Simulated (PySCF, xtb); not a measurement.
Al(H)(OH)2(MeCN) (C2H6AlNO2), SMILES CC#N.[OH][AlH][OH] (of its parts, which are bonded in the computed structure), neutral, multiplicity 1.

xtb with GFN2-xTB at its own geometry gives an orbital gap of 3.09 eV and a dipole moment of 6.55 D.

Geometry optimised at PBE0-D3(BJ)/def2-SVP. The structure was generated by enumeration; whether it is a known compound was not checked. One conformer was computed; it need not be the lowest.

Task: What does PBE/def2-TZVP (PySCF) give? (An estimate is asked for; the answer gives what the named calculation found.)

Result: gap 3.96 eV (levels -5.80 and -1.84 eV), dipole 7.36 D.
